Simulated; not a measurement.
Reaction (ligand exchange at the Si–C bond): `O[SiH](Cl)/C=C\[Si](O)(O)Cl` + H–F → `O[Si](O)(F)Cl` + `C=C[SiH](O)Cl`

Isolated molecules relaxed with PBE0-D4/def2-TZVP; ΔE leaves out vibrations. CCSD(T)/CBS adds triple-zeta CCSD(T) − MP2 to the extrapolated MP2 energy (def2 sets, frozen cores). This one scheme is used for every species. Functionals use def2-TZVPP. One conformer a species, not always the lowest.

`O[SiH](Cl)/C=C\[Si](O)(O)Cl`:

```xyz
15

O     0.321    1.749   -0.932
Si   -1.063    1.033   -1.454
Cl   -1.042    0.830   -3.497
C    -1.297   -0.664   -0.745
C    -0.568   -1.245    0.214
Si    0.872   -0.555    1.159
O     0.686    0.929    1.793
O     1.137   -1.615    2.358
Cl    2.523   -0.511   -0.109
H     1.155    1.343   -1.195
H    -2.154    1.960   -1.096
H    -2.119   -1.237   -1.177
H    -0.835   -2.260    0.512
H     0.596    1.637    1.143
H     1.790   -1.393    3.025
```

H–F:

Cartesian coordinates in Å:
```
F 0.288 0.306 0.188
H -0.288 -0.306 -0.188
```

`O[Si](O)(F)Cl`:

Cartesian coordinates in Å:
```
O 1.113 0.051 0.779
Si -0.201 0.188 -0.159
O -0.648 -1.282 -0.645
F -1.354 0.903 0.659
Cl 0.113 1.333 -1.798
H 1.451 0.828 1.225
H -0.474 -2.021 -0.059
```

`C=C[SiH](O)Cl`:

Z-matrix (Å, degrees):
```
Si
C 1 1.848
Cl 1 2.063 2 107.2
O 1 1.635 2 112.0 3 -121.5
H 1 1.476 2 113.6 3 118.4
C 2 1.331 1 122.2 3 132.8
H 2 1.088 1 119.0 3 -47.4
H 4 0.959 1 117.9 2 67.5
H 6 1.086 2 122.2 1 179.9
H 6 1.086 2 121.6 1 0.1
```

Task: Is it downhill or uphill in electronic energy at CCSD(T)/CBS, and by how much? (Estimate.)

Result: The calculation gave: Downhill: ΔE = -132.2 kJ/mol.

Task: What do these levels give: PBE-D4, ωB97X-V, B2PLYP, PBE0, CCSD(T)/def2-TZVPP, CCSD/CBS(def2)? (Best estimate.)

Result: Computed: PBE-D4 -114.4, ωB97X-V -135.9, B2PLYP -145.9, PBE0 -136.6, CCSD(T)/def2-TZVPP -133.3, CCSD/CBS(def2) -140.5 kJ/mol.

Largest T1 diagnostic among the species: 0.011.

In def2-TZVPP, CCSD(T) changes the Hartree–Fock value by +47.5 kJ/mol (the triples alone add +8.3 kJ/mol) and MP2 changes it by +50.6 kJ/mol. From PBE to PBE0 (25 % exact exchange), in def2-TZVPP and without D4, ΔE moves by −6.2 kJ/mol. The D4 term adds +25.4 kJ/mol with B3LYP and +14.7 kJ/mol with PBE0; it sums over pairs of atoms, weighted by their polarisabilities, and B3LYP, whose exchange is more repulsive, gets the larger term.

B3LYP here is the variant with VWN-RPA as its local correlation; programs differ in this.

Wall times of runs on species here (2 to 15 atoms): PBE-D4/def2-TZVPP single point (4 runs), 0.2 to 11 s each on 2 to 4 threads, plus one NVIDIA H100 GPU for one of the runs; wB97X-V/def2-TZVPP single point (4 runs), 0.4 to 11 s each on 2 to 4 threads, plus one NVIDIA H100 GPU for one of the runs; CCSD(T)/def2-TZVPP single point (4 runs), 0.25 to 96 s each on 2 to 4 threads, plus one NVIDIA H100 GPU for 2 of the runs; PBE0-D4/def2-TZVP vibrational analysis (3 runs), 1.2 s to 3.6 min each on 2 to 4 threads, plus one NVIDIA H100 GPU for one of the runs. The processor was AMD EPYC 7R13 (where recorded). Some hosts and some GPUs were shared, so the times are rough. The program was a development build.
